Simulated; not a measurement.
All-electron atom: Cu in [Ne] 3s2 3p5 3d10 4s1 4p1 (not the ground configuration). Calculated with a radial shooting solver on a logarithmic mesh with Libxc functionals: scalar-relativistic Kohn-Sham, Wu-Cohen GGA, spin-polarised, spherical densities, point nucleus; open shells are filled with parallel spins first.

Normalised radial functions P(r) = r R(r), r in bohr:

| r | 4s down |
|---|---|
| 0.001736 | 0.0167 |
| 0.002652 | 0.0246 |
| 0.004053 | 0.0357 |
| 0.006193 | 0.0506 |
| 0.009463 | 0.0691 |
| 0.01446 | 0.0888 |
| 0.02227 | 0.1031 |
| 0.03403 | 0.0973 |
| 0.05201 | 0.0524 |
| 0.07947 | -0.0417 |
| 0.1214 | -0.1501 |
| 0.1856 | -0.1667 |
| 0.2835 | 0.0070 |
| 0.4333 | 0.2538 |
| 0.6621 | 0.2342 |
| 1.012 | -0.1566 |
| 1.558 | -0.5776 |
| 2.381 | -0.6512 |
| 3.639 | -0.4131 |
| 5.56 | -0.1361 |
| 8.496 | -0.0205 |
| 12.98 | -0.0011 |

4s down (empty): eigenvalue -5.832 eV, 3 radial nodes at r = 0.0674, 0.280, 0.878 bohr, <r> = 2.60 bohr, 90 % of the charge inside 4.00 bohr.

The calculation behind this took 0.28 s of wall time on one thread of Arm Neoverse N1. The host was shared with other jobs.
